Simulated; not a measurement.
Input:

```yaml
crystal:
  periodic: [false, false, false]
  atoms:
    - { symbol: Sn, position_ang: [0.0, 0.0, 0.0] }
    - { symbol: H, position_ang: [0.0, 0.0, 2.09] }
    - { symbol: Cl, position_ang: [2.2726, 0.0, -0.8025] }
    - { symbol: H, position_ang: [-0.8195, 1.4198, -0.5794] }
    - { symbol: Cl, position_ang: [-1.1351, -1.9666, -0.8025] }
    - { symbol: Br, position_ang: [1.5084, -2.2905, 0.9113] }
    - { symbol: H, position_ang: [0.556, -0.8443, 2.145] }
basis:
  gaussian: { orbitals: def2-mTZVP }
hamiltonian:
  xc: { name: BHLYP }
  dispersion: d4
relax:
  f_tol: 0.15
  max_steps: 25
  restrain:
    - { distance: [0, 5], at: 3.79, k: 30.0 }
    - { distance: [6, 1], at: 1.86, k: 30.0 }
    - { distance: [0, 1], at: 1.74, k: 30.0 }
    - { distance: [6, 5], at: 1.55, k: 30.0 }
```

Command:

```bash
$ dft run input.yaml --threads 4 --pin off --max-ram 5120MiB --backend cpu --events-out ev --progress --plain --runs-dir out
```

Hardware: 4 threads of Intel(R) Xeon(R) 6975P-C (Granite Rapids) (shared host).

Q: Roughly how long does this run take, and how much memory?

A: 14 s, with a peak of 0.38 GiB, for 8 ionic steps.
